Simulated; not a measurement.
`C[O][Ga]([OH])[SH]` + `[MgH][Cl]` → `C[O][Ga]([OH])[Cl]` + `[MgH][SH]`  (redistribution)

Calculated with an electronic-structure code (gas phase, PBE0-D4/def2-TZVP geometries, no zero-point term in ΔE). CCSD(T)/CBS is the MP2 limit (def2-TZVPP, def2-QZVPP) plus CCSD(T) − MP2 in def2-TZVPP, frozen cores. DFT in def2-TZVPP. B3LYP here is the variant with VWN-RPA as its local correlation; programs differ in this. For Ga, Mg outer-core shells are correlated without core-valence functions, which leaves a few kJ/mol of doubt a bond. Scalar relativity is left out up to krypton. Each species was taken in one conformer, which may not be the lowest.

```csv
level,ΔE (kJ/mol),difference from CCSD(T)/CBS
PBE-D4,44.8,-2.6
r2SCAN-D4,46.7,-0.7
PBE0-D4,45.2,-2.2
B3LYP-D4,47.0,-0.4
ωB97X-V,45.5,-1.9
ωB97M-V,45.6,-1.8
B2PLYP,45.0,-2.4
PBE,43.7,-3.7
r2SCAN,46.4,-1.0
PBE0,44.2,-3.2
B3LYP,45.3,-2.1
HF/def2-TZVPP,43.1,-4.3
MP2/def2-TZVPP,44.7,-2.7
SCS-MP2/def2-TZVPP,43.9,-3.5
CCSD/def2-TZVPP,43.6,-3.8
CCSD(T)/def2-TZVPP,43.4,-4.0
HF/def2-QZVPP,43.4,-4.0
MP2/def2-QZVPP,47.1,-0.3
SCS-MP2/def2-QZVPP,46.1,-1.3
HF/CBS(def2),43.5,-3.9
MP2/CBS(def2),48.7,1.3
CCSD/CBS(def2),47.7,0.3
CCSD(T)/CBS,47.4,0
```

Largest T1 diagnostic among the species: 0.014.

CCSD(T)/CBS has its own doubt, a few kJ/mol and more with outer-core shells, so smaller differences from it don't rank the levels.

Wall times of runs on species here (3 to 10 atoms): B97M-V/def2-TZVPP single point (2 runs), 1.2 to 2 s each; B3LYP-D4/def2-TZVPP single point (4 runs), 0.55 to 8 s each; PBE0-D4/def2-TZVP vibrational analysis (2 runs), 3.8 to 12 s each; CCSD(T)/def2-QZVPP single point (2 runs), 6 to 26 s each. They ran on 2 threads of AMD EPYC 7R13 (where recorded). Some hosts were shared, and the program was a development build.
